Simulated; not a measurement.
Basis-set series for `F[SiH2]C1(F)CO1`. The species carries charge 0 and has multiplicity 1. The structure was optimised at the PBE0-D4/def2-TZVP level. It is one conformer, not always the lowest.

```json
{"functional": "PBE0-D4", "basis": "def2-SVP", "functions": "108", "energy (Eh)": "-642.18457", "HOMO (eV)": "-8.40", "LUMO (eV)": "0.22"}
{"functional": "PBE0-D4", "basis": "def2-QZVPP", "functions": "475", "energy (Eh)": "-642.74612", "HOMO (eV)": "-8.55", "LUMO (eV)": "-0.38"}
{"functional": "ωB97M-V", "basis": "def2-SVP", "functions": "108", "energy (Eh)": "-642.53227", "HOMO (eV)": "-10.72", "LUMO (eV)": "2.20"}
{"functional": "ωB97M-V", "basis": "def2-QZVPP", "functions": "475", "energy (Eh)": "-643.10264", "HOMO (eV)": "-10.89", "LUMO (eV)": "1.17"}
```

Q: Give the rows for def2-TZVPP. (An estimate is asked.)

A: the program gave:
```json
{"functional": "PBE0-D4", "basis": "def2-TZVPP", "functions": "253", "energy (Eh)": "-642.71698", "HOMO (eV)": "-8.51", "LUMO (eV)": "-0.24"}
{"functional": "ωB97M-V", "basis": "def2-TZVPP", "functions": "253", "energy (Eh)": "-643.07544", "HOMO (eV)": "-10.85", "LUMO (eV)": "1.51"}
```

Positive LUMOs are unbound and depend on the basis.

Wall times of runs on this molecule (10 atoms): PBE0-D4/def2-SVP single point, 0.8 s; B97M-V/def2-TZVPP single point, 3.9 s; wB97M-V/def2-TZVPP single point, 7 s; PBE0-D4/def2-TZVP vibrational analysis, 1.7 min. They ran on 4 threads of Intel Xeon Platinum 8559C. The hosts were shared with other jobs. The program was a development build.
